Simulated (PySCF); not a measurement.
# Mayer bond orders and bond lengths

Ga(NCMe)Et3, C₈H₁₈GaN.
Geometry (PBE0-D3(BJ)/def2-SVP, Å), atoms numbered from 1 in this order:
```xyz
28
C8H18GaN angstrom
Ga     0.0107   -0.0177   -0.9452
N     -0.0225    0.0286    1.2471
C     -0.0445    0.0554    2.3992
C     -0.0695    0.0861    3.8465
H      0.5796    0.8940    4.2136
H      0.2902   -0.8728    4.2459
H     -1.0958    0.2612    4.1991
C      1.9768    0.2531   -1.1783
C      2.8443   -0.8771   -0.6339
H      2.2633    1.2146   -0.7168
H      2.1644    0.3851   -2.2596
H      3.9248   -0.7091   -0.7911
H      2.7005   -1.0144    0.4519
H      2.5979   -1.8434   -1.1040
C     -1.2096    1.5373   -1.2443
C     -0.6819    2.8710   -0.7270
H     -2.1928    1.3107   -0.7955
H     -1.3973    1.6030   -2.3317
H     -1.3722    3.7132   -0.9129
H     -0.5007    2.8444    0.3616
H      0.2808    3.1375   -1.1938
C     -0.7230   -1.8662   -1.1492
C     -2.1424   -2.0482   -0.6212
H     -0.0350   -2.5768   -0.6578
H     -0.6856   -2.1240   -2.2233
H     -2.5177   -3.0811   -0.7327
H     -2.2152   -1.7968    0.4511
H     -2.8574   -1.3905   -1.1428
```

Bond orders from the PBE0/pcSseg-1 (pcSseg-2 on Ga) density (PySCF). One conformer (not necessarily the lowest) at the PBE0-D3(BJ)/def2-SVP geometry, without solvent, vibrations or thermal averaging. The calculation is non-relativistic, for gallium too.

(1) Set the Mayer orders of the bonds between heavy atoms beside their lengths.

(2) And the bonds to hydrogen?

(3) Sum the orders of all bonds at each heavy atom with more than one neighbour.

Results:

(1) 
```
   bond  length (Å)  Mayer order
 Ga1–N2       2.193        0.207
 Ga1–C8       1.998        0.963
Ga1–C15       1.999        0.963
Ga1–C22       1.999        0.963
  N2–C3       1.153        2.836
  C3–C4       1.448        1.047
  C8–C9       1.525        1.055
C15–C16       1.525        1.055
C22–C23       1.525        1.055
```

(2) C–H: 0.92 to 0.96 (18 bonds).

(3) Ga1 3.096, N2 3.043, C3 3.883, C4 3.828, C8 3.862, C9 3.944, C15 3.862, C16 3.944, C22 3.863, C23 3.945. Orders between atoms that aren't bonded are not in these sums.

The Mayer order sums products of elements of PS (density times overlap matrix) between the two atoms' basis functions, so it depends on the basis set.

Timing: the PBE0/pcSseg-1 Ga:pcSseg-2 NMR shielding run behind this (28 atoms in its input) took 54 s of wall time on 2 threads of Intel Xeon 6975P-C, with a peak memory of 2.4 GiB. The host was shared with other jobs, which can slow a run.
